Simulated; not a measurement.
Reaction (redistribution): `[CH3][In]([F])[Cl]` + `[F][Zn][CH2]S` → `[CH3][In]([SH])[Cl]` + `F[CH2][Zn][F]`

Isolated molecules relaxed with PBE0-D4/def2-TZVP; ΔE leaves out vibrations. CBS: MP2 limit from def2 TZ/QZ plus the TZ coupled-cluster correction, frozen cores. Functionals use def2-TZVPP. def2 core potentials past Kr. For In outer-core shells are correlated without core-valence functions, which leaves a few kJ/mol of doubt a bond. Scalar relativity is left out up to krypton. Each species was taken in one conformer, which may not be the lowest.

```csv
level,ΔE (kcal/mol)
r2SCAN-D4,5.1
B97M-V,5.3
r2SCANh-D4,4.9
B2PLYP,5.6
r2SCANh,4.9
HF/def2-SVP,1.5
CCSD/def2-SVP,4.8
SCS-MP2/def2-QZVPP,7.4
```

Question: What does CCSD(T)/CBS give? (An estimate is asked.)

Answer: the program gave: +6.7 kcal/mol. The listed levels differ from it by -1.6, -1.4, -1.8, -1.1, -1.8, -5.2, -1.9, 0.7 kcal/mol.

Largest T1 diagnostic among the species: 0.016.

From BLYP to BHLYP (50 % exact exchange), in def2-TZVPP and without D4, ΔE moves by −0.8 kcal/mol. At CCSD(T), def2-SVP lies −1.8 kcal/mol from the extrapolated value and def2-TZVPP −1.4 kcal/mol. In def2-TZVPP, CCSD(T) changes the Hartree–Fock value by +1.8 kcal/mol (the triples alone add +0.3 kcal/mol) and MP2 changes it by +3.2 kcal/mol.

CCSD(T)/CBS has its own doubt, a few kJ/mol and more with outer-core shells, so smaller differences from it don't rank the levels.

Wall times of runs on species here (6 to 8 atoms): PBE0-D4/def2-TZVPP single point (4 runs), 2.3 to 3 s each on 2 to 4 threads; CCSD(T)/def2-TZVPP single point (2 runs), 60 s to 1.8 min each on 4 threads. The processor was Arm Neoverse V1 (where recorded). Some hosts were shared, so the times are rough. The program was a development build.
